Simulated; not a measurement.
Values are calculated unless marked as measured or tabulated.
Species: the bohrium ion Bh4+. Configuration: [Hg] 5f14 6p5.5 6d3 7s0.5 (fractional occupations, a model configuration).

Level of theory: Dirac Kohn-Sham, exchange-only B88, spin-unpolarised, spherical densities, point nucleus; open shells are shared between the two j in proportion to 2j + 1 (a radial shooting solver on a logarithmic mesh with Libxc functionals).

Energy parts (eV):
part                   energy
total             -1139530.39
kinetic            1575160.43
electron-nucleus  -3104922.01
Hartree             407559.05
exchange            -17327.85

Orbitals (lengths in bohr, moments of r in powers of bohr):
| orbital | occ. | eigenvalue (eV) | <r> | <1/r> |
|---|---|---|---|---|
| 1s1/2 | 2 | -170223.1 | 0.01063 | 169.8 |
| 2s1/2 | 2 | -33865.38 | 0.04373 | 44.62 |
| 2p1/2 | 2 | -32765.41 | 0.03450 | 44.30 |
| 2p3/2 | 4 | -24342.96 | 0.04706 | 27.22 |
| 3s1/2 | 2 | -8975.823 | 0.1153 | 15.75 |
| 3p1/2 | 2 | -8485.594 | 0.1073 | 15.57 |
| 3p3/2 | 4 | -6469.525 | 0.1297 | 11.02 |
| 3d3/2 | 4 | -5760.665 | 0.1108 | 10.92 |
| 3d5/2 | 6 | -5398.429 | 0.1171 | 10.19 |
| 4s1/2 | 2 | -2520.816 | 0.2480 | 6.704 |
| 4p1/2 | 2 | -2292.625 | 0.2445 | 6.565 |
| 4p3/2 | 4 | -1729.004 | 0.2860 | 5.014 |
| 4d3/2 | 4 | -1389.243 | 0.2781 | 4.845 |
| 4d5/2 | 6 | -1294.408 | 0.2894 | 4.584 |
| 4f5/2 | 6 | -847.2093 | 0.2696 | 4.362 |
| 4f7/2 | 8 | -819.8738 | 0.2749 | 4.264 |
| 5s1/2 | 2 | -650.5938 | 0.4959 | 3.071 |
| 5p1/2 | 2 | -553.1840 | 0.5076 | 2.948 |
| 5p3/2 | 4 | -398.1105 | 0.5920 | 2.346 |
| 5d3/2 | 4 | -260.6848 | 0.6344 | 2.135 |
| 5d5/2 | 6 | -238.3318 | 0.6612 | 2.027 |
| 5f5/2 | 6 | -80.7946 | 0.8165 | 1.602 |
| 5f7/2 | 8 | -76.6759 | 0.8374 | 1.559 |
| 6s1/2 | 2 | -140.2441 | 1.047 | 1.321 |
| 6p1/2 | 1.83333 | -108.1409 | 1.135 | 1.200 |
| 6p3/2 | 3.66667 | -79.3584 | 1.367 | 0.9515 |
| 6d3/2 | 1.2 | -43.9150 | 1.760 | 0.7234 |
| 6d5/2 | 1.8 | -41.4740 | 1.847 | 0.6852 |
| 7s1/2 | 0.5 | -41.1483 | 2.355 | 0.5475 |

The highest occupied level is 7s1/2 at -41.148 eV. The density falls to 0.001 e/bohr^3 at r = 3.57 bohr. Summed over all electrons, <r^2> = 48.87 bohr^2, which gives a Langevin (diamagnetic) susceptibility term of -38.7 x 10^-6 cm^3/mol.

Run on one thread of a shared host, so times are rough (Arm Neoverse V2): 0.22 s of CPU time, 0.22 s wall, 15 iterations on 2554 mesh points.
